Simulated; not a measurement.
Coulomb parameter of the 5f shell of the einsteinium ion Es2+ in the model configuration [Rn] 5f9.5 7s1.5, as a second difference U = [E(n + 0.5) + E(n - 0.5) - 2 E(n)] / (0.5)^2 with all orbitals relaxed. "Bare": the charge of the atom changes with n. "Screened": the 7s shell takes up the change at fixed total charge, which measures U(5f,5f) + U(7s,7s) - 2 U(5f,7s). Method: Dirac Kohn-Sham, PBE, spin-unpolarised, spherical densities, finite nucleus; open shells are shared between the two j in proportion to 2j + 1; Fermi nuclear charge, rms radius 5.85 fm (estimated from 0.836 A^(1/3) + 0.57 fm); computed with a radial shooting solver on a logarithmic mesh with Libxc functionals.

start: configuration [Rn] 5f9.5 7s1.5; E - E(n) (eV) 0.000
bare +0.5: configuration [Rn] 5f10 7s1.5; E - E(n) (eV) -12.137
bare -0.5: configuration [Rn] 5f9 7s1.5; E - E(n) (eV) 15.883
screened +0.5: configuration [Rn] 5f10 7s1; E - E(n) (eV) -4.301
screened -0.5: configuration [Rn] 5f9 7s2; E - E(n) (eV) 5.483

U(bare) = 14.984 eV, U(screened by 7s) = 4.727 eV.

Run times: 5 timed runs behind this needed 0.21 to 0.22 s of wall time each (median 0.22 s), on one thread (processor not recorded).
